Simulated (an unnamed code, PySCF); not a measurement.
Gas-phase reaction (SMILES): P[Si](P)(P)P + 4 [H][H] (H2) → 4 P (PH3) + [SiH4] (SiH4); energy of full hydrogenation.

Each molecule is optimised on its own at B3LYP-D3(BJ)/def2-TZVP (unnamed code), one conformer each, not searched for the lowest. Valence correlation only, unless marked. Spin-orbit coupling is left out. Non-relativistic. Basis-set limits of correlation are two-point, X^-3; Hartree-Fock from the larger set. Thermal terms are rigid-rotor harmonic-oscillator values from B3LYP-D3(BJ) frequencies (PySCF) at 298.15 K and 1 atm. 1 Eh = 627.5095 kcal/mol.

```tsv
species	E, CCSD(T)/CBS(cc-pV(T+d)Z,cc-pV(Q+d)Z) (unnamed code) (Eh)	E, B3LYP-D3(BJ)/def2-TZVPD (unnamed code + dftd3) (Eh)	H - E (Eh)	G - E (Eh)
P[Si](P)(P)P	-1657.63861	-1659.92575	0.08450	0.03486
[H][H] (H2)	-1.17450	-1.17983	0.01336	-0.00144
P (PH3)	-342.71739	-343.17929	0.02774	0.00389
[SiH4] (SiH4)	-291.45815	-291.91976	0.03520	0.01198
```

Work out ΔE and ΔH, ΔG, ΔS and the equilibrium constant at 298.15 K at the first level, then ΔH at the second.


1. ΔE = [4×(-342.71739) + (-291.45815)] - [(-1657.63861) + 4×(-1.17450)] = 0.00890 Eh = 5.6 kcal/mol at CCSD(T)/CBS(cc-pV(T+d)Z,cc-pV(Q+d)Z).
2. The terms H - E add up to 0.00822 Eh, so ΔH = (0.00890 + (0.00822))×627.5095 = 10.7 kcal/mol.
3. The terms G - E add up to -0.00156 Eh, so ΔG = 4.6 kcal/mol, and ΔS = (0.00822 - (-0.00156))×627509.5/298.15 = 20.6 cal/(mol K).
4. log10 K = -ΔG/(RT ln 10) = -3.4, with RT ln 10 = 1.3642 kcal/mol.
5. With ΔH and ΔS taken as constant, ΔG changes sign near ΔH/ΔS = 520 K, a rough figure that leaves out heat capacities.
6. At B3LYP-D3(BJ)/def2-TZVPD the same steps give ΔE = 5.1 and ΔH = 10.3 kcal/mol, a shift of -0.4 from the first level.
7. These values are not checked against measurement here, since the tables used lack a sound gas-phase enthalpy of formation for at least one species.
